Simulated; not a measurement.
Ideal-gas functions of CH4BNO, SMILES `N=CBO` at 600 K and 1 bar, from a frequency run at PBE0-D4/def2-TZVP.

Molar mass 56.86 g/mol, point group Cs (symmetry number 1), electronic degeneracy 1, moments of inertia 24.841, 80.482, 105.323 u Å². Harmonic wavenumbers (cm⁻¹, unscaled): 188, 251, 588, 648, 837, 852, 945, 1023, 1154, 1178, 1255, 1396, 1443, 1693, 2638, 3039, 3465, 3664.

Use S(trans) = R[1.5 ln M + 2.5 ln T − 1.1517]; rotational temperatures θ = 24.2544 K / I; S(rot) = R[ln(√π/σ · √(T³/θAθBθC)) + 1.5]; for each mode x = 1.438777 ν̃/T, S = R[x/(eˣ − 1) − ln(1 − e⁻ˣ)] and H = RT x/(eˣ − 1); 1 cm⁻¹ = 0.0119627 kJ/mol; R = 8.31446 J/(mol·K).

Task: By hand: the entropy, in J/(mol·K).

Result: Translation 173.8. Rotation: θ = 0.9764, 0.3014, 0.2303 K, giving 108.2. Vibration, mode by mode: 15.01, 12.66, 6.11, 5.44, 3.79, 3.68, 3.09, 2.67, 2.08, 1.99, 1.72, 1.31, 1.20, 0.74, 0.11, 0.05, 0.02, 0.01, in all 61.7. Electronic 0.0. Sum 343.7 J/(mol·K).

Task: By hand: H − E and G − E in kJ/mol, counted from the electronic energy.

Result: Zero-point energy ½ × 26257 × 0.0119627 = 157.1; thermal vibration 21.7; translation, rotation and pV give 4 RT = 20.0. H − E = 198.8 kJ/mol, and G − E = 198.8 − 600 × 343.7/1000 = -7.4 kJ/mol.

Vibration gives 18 % of the entropy. The sum counts one conformer and one mirror image; others add a mixing term.

Wall-clock times of runs on this molecule (8 atoms): PBE0-D4/def2-TZVP relaxation, 23 s; PBE0-D4/def2-TZVP vibrational analysis, 78 s. They ran on 2 threads of Arm Neoverse V1. The hosts were shared, so the times are rough. The program was a development build.
